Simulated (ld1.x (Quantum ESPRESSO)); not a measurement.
Building the ultrasoft potential for Ni (LDA (PZ), scalar-relativistic).

- Element: Ni (Z = 28)
- Generator: ld1.x (Quantum ESPRESSO) 7.5
- Type: ultrasoft
- Functional: LDA (PZ)
- Relativity: scalar-relativistic
- Frozen core: [Ar]
- Valence charge: 10
- Reference configuration: 3d9 4s1 4p0
- Partial waves: 4s (bound): rcut 1.90, rcutus 2.15 bohr; 4s channel at 1.25 Ry: rcut 1.90, rcutus 2.15 bohr; 4p (bound, empty): rcut 2.65, rcutus 3.30 bohr; 4p channel at 3.8 Ry: rcut 2.65, rcutus 3.30 bohr; 3d (bound): rcut 1.45, rcutus 1.70 bohr; 3d channel at 0.2 Ry: rcut 1.45, rcutus 1.70 bohr
- Local potential: all-electron potential smoothed inside 3.05 bohr (lloc = -1)
- Core correction: none
- Augmentation charge: PSQ, radius 1.00 bohr

Calculated quality:

```json
{
  "Largest excitation error": "-1985 meV (all-electron minus pseudo) for 3d6 4s0 4p0, out of 7 test configurations",
  "Lowest eigenvalue of the overlap operator": "-0.58 (s channel); it is negative, so in a basis up to 400 Ry S is not positive definite and the file is unfit for use",
  "Density cutoff estimated by the generator": "382 Ry"
}
```

The ghost test of this file was not conclusive. Its overlap operator is not positive definite in a basis up to 400 Ry (lowest eigenvalue s -0.58), so the file is unfit for use: the generalised eigenproblem breaks down once the basis is large enough, and its test numbers describe a broken file.

Generation and tests took about 1.9 s on one core of a shared server CPU.
